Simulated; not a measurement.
Gas-phase electronic energies from the program, PBE0-D4/def2-TZVP geometries. CCSD(T)/CBS is the MP2 limit (def2-TZVPP, def2-QZVPP) plus CCSD(T) − MP2 in def2-TZVPP, frozen cores. This one scheme is used for every species. Double bonds are as drawn, so ΔE can hold a change between cis and trans. DFT in def2-TZVPP. B3LYP here is the variant with VWN-RPA as its local correlation; programs differ in this. Each species was taken in one conformer, which may not be the lowest.

Consider the formal loss of a carbene: `FC/C(F)=C\C(F)(F)F` → `F/C=C/C(F)(F)F` + `[CH]F`.

Q: Is it downhill or uphill in electronic energy at CCSD(T)/CBS, and by how much? (Estimate.)

A: Computed: Uphill: ΔE = +87.6 kcal/mol.

Q: What do these levels give: revPBE-D4, B3LYP-D4, PBE, B3LYP, CCSD(T)/def2-TZVPP, SCS-MP2/def2-QZVPP? (An estimate is asked.)

A: the program gave: revPBE-D4 89.3, B3LYP-D4 87.7, PBE 90.1, B3LYP 84.8, CCSD(T)/def2-TZVPP 86.5, SCS-MP2/def2-QZVPP 89.0 kcal/mol.

Q: What do rigid-rotor, harmonic-oscillator terms from PBE0-D4/def2-TZVP frequencies (298.15 K, 1 bar) make of the CCSD(T)/CBS value? (An estimate is asked.)

A: The calculation gave: ΔZPE = -5.3 kcal/mol, ΔH = +83.4 kcal/mol, ΔS = 168 J/(mol·K), ΔG = +71.4 kcal/mol. Modes under 50 cm⁻¹ make the entropy rough.

Largest T1 diagnostic among the species: 0.018.

From r2SCAN to r2SCAN0 (25 % exact exchange), in def2-TZVPP and without D4, ΔE moves by +0.8 kcal/mol. The D4 term adds +2.9 kcal/mol with B3LYP and +1.6 kcal/mol with PBE0; it sums over pairs of atoms, weighted by their polarisabilities, and B3LYP, whose exchange is more repulsive, gets the larger term.

Wall-clock times of runs on species here (3 to 12 atoms): revPBE-D4/def2-TZVPP single point (3 runs), 0.56 to 10 s each on 2 threads, plus one NVIDIA H100 GPU for one of the runs; PBE0-D4/def2-TZVP vibrational analysis (3 runs), 5.5 s to 1.9 min each on 2 threads, plus one NVIDIA H100 GPU for 2 of the runs. The processor was AMD EPYC 7R13 (where recorded). Some hosts and some GPUs were shared, so the times are rough. The program was a development build.
